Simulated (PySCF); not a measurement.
A series of related compounds: SMILES Cc1nnc(C(C)(C)C)o1, C₇H₁₂N₂O; SMILES C1(c2nnc(CC)o2)CC1, C₇H₁₀N₂O; `Cc1nnc(C(C)C)o1`, C₆H₁₀N₂O; `CCc1nnc(C)o1`, C₅H₈N₂O; `InChI=1S/C6H8N2O/c1-4-7-8-6(9-4)5-2-3-5/h5H,2-3H2,1H3`; SMILES c1(C2CC2)nnc(Cl)o1, C₅H₅ClN₂O; SMILES C#Cc1nnc(C2CC2)o1, C₇H₆N₂O; `CSc1nnc(C)o1`, C₄H₆N₂OS; SMILES [SiH3]c1nnc(C2CC2)o1, C₅H₈N₂OSi; SMILES CSc1nnc(C2CC2)o1, C₆H₈N₂OS.

Non-relativistic, isolated molecule, averaged over atoms made equivalent by symmetry, fast rotation or ring inversion, one computed conformer. Geometry: GFN2-xTB; NMR shieldings at PBE0/pcSseg-1/GIAO; PySCF 2.14.

Chemical shifts δ = σref − σ; 17O (σ = 336.08 ppm) against H2O, all at this level.

Q: How does the 17O shift change along the series?

A: 
```json
{"compound": "Cc1nnc(C(C)(C)C)o1", "change": "cPr replaced by tBu", "δ (ppm)": "326.0", "HOMO–LUMO gap (eV)": "7.44"}
{"compound": "CCc1nnc(C2CC2)o1", "change": "CH3 replaced by C2H5", "δ (ppm)": "335.0", "HOMO–LUMO gap (eV)": "7.07"}
{"compound": "Cc1nnc(C(C)C)o1", "change": "cPr replaced by iPr", "δ (ppm)": "335.0", "HOMO–LUMO gap (eV)": "7.42"}
{"compound": "CCc1nnc(C)o1", "change": "cPr replaced by C2H5", "δ (ppm)": "330.6", "HOMO–LUMO gap (eV)": "7.41"}
{"compound": "Cc1nnc(C2CC2)o1", "change": "base", "δ (ppm)": "315.2", "HOMO–LUMO gap (eV)": "7.05"}
{"compound": "Clc1nnc(C2CC2)o1", "change": "CH3 replaced by Cl", "δ (ppm)": "322.3", "HOMO–LUMO gap (eV)": "6.83"}
{"compound": "C#Cc1nnc(C2CC2)o1", "change": "CH3 replaced by ethynyl", "δ (ppm)": "342.9", "HOMO–LUMO gap (eV)": "5.87"}
{"compound": "CSc1nnc(C)o1", "change": "cPr replaced by SCH3", "δ (ppm)": "324.0", "HOMO–LUMO gap (eV)": "6.53"}
{"compound": "[SiH3]c1nnc(C2CC2)o1", "change": "CH3 replaced by SiH3", "δ (ppm)": "333.8", "HOMO–LUMO gap (eV)": "6.73"}
{"compound": "CSc1nnc(C2CC2)o1", "change": "CH3 replaced by SCH3", "δ (ppm)": "305.8", "HOMO–LUMO gap (eV)": "6.34"}
```

Cost: 10 timed runs behind this (PBE0/pcSseg-1 NMR shielding; inputs of 14 to 22 atoms) took 20 s to 2.4 min of wall time each (median 95 s), on one thread of various Arm Neoverse processors (where recorded). Some hosts were shared with other jobs, which can slow a run.
